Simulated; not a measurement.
Problem. Np+, configuration [Rn] 5f4 6d1 7s1. All-electron calculation, scalar-relativistic Kohn-Sham, PBE, spin-polarised, spherical densities, point nucleus; open shells are filled with parallel spins first (spin-orbit coupling, left out, can overturn this in heavy ions). Program: a radial shooting solver on a logarithmic mesh with Libxc functionals. Some entries of the table are withheld. Estimate them.

orbital,occ.,eigenvalue (eV),<1/r> (bohr^-1)
1s up,1,-119236.1,125.5
1s down,1,-119236.1,125.5
2s up,1,-22391.86,29.57
2s down,1,-22391.84,29.57
2p up,3,-18517.60,24.49
2p down,3,-18517.58,24.49
3s up,1,-5679.150,10.88
3s down,1,-5678.768,10.88
3p up,3,-4607.272,9.458
3p down,3,-4606.873,9.458
3d up,5,-3696.784,8.764
3d down,5,-3696.469,8.764
4s up,1,-1462.080,4.750
4s down,1,-1461.818,4.750
4p up,3,-1112.309,4.163
4p down,3,-1112.090,4.163
4d up,5,-766.9023,3.760
4d down,5,-766.6616,3.760
4f up,7,-402.7972,3.418
4f down,7,-402.4190,3.418
5s up,1,-332.4324,2.146
5s down,1,-331.1467,2.151
5p up,3,-224.0047,1.847
5p down,3,-222.2886,1.852
5d up,5,-111.5194,1.534
5d down,5,-109.3461,1.540
6s up,1,-57.0100,0.9199
6s down,1,-54.5092,0.9162
6p up,3,-30.9366,0.7281
6p down,3,-28.7056,0.7233
5f up,4,-11.2821,0.9648
7s up,1,-9.9796,(1)
5f down,0,-8.8180,0.9592
6d up,1,-8.5190,0.4439
7s down,0,-8.2671,(2)
6d down,0,-6.6765,0.4360

Solution. 
(1) 7s up <1/r> (bohr^-1): 0.3445
(2) 7s down <1/r> (bohr^-1): 0.3405

The calculation behind this took 0.43 s (wall time) on one thread (processor not recorded).
